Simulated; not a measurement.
Species: the rutherfordium ion Rf+. Configuration: [Rn] 5f12 6d1 7s2 7p2 (not the ground configuration). Method: scalar-relativistic Kohn-Sham, LDA (Slater exchange, Perdew-Wang correlation), spin-polarised, spherical densities, point nucleus; open shells are filled with parallel spins first (spin-orbit coupling, left out, can overturn this in heavy ions); computed with a radial shooting solver on a logarithmic mesh with Libxc functionals.

X-ray form factor f0, the Fourier transform of the density (f0(0) = 103):

| sin(theta)/lambda (1/angstrom) | f0 (electrons) |
|---|---|
| 0.05 | 101.455 |
| 0.1 | 97.655 |
| 0.15 | 93.038 |
| 0.2 | 88.364 |
| 0.25 | 83.779 |
| 0.3 | 79.282 |
| 0.4 | 70.770 |
| 0.5 | 63.341 |
| 0.6 | 57.151 |
| 0.8 | 47.749 |
| 1 | 40.943 |
| 1.25 | 34.577 |
| 1.5 | 29.556 |
| 2 | 21.758 |

Run time: the run behind this needed 0.39 s of wall time on one thread (processor not recorded).
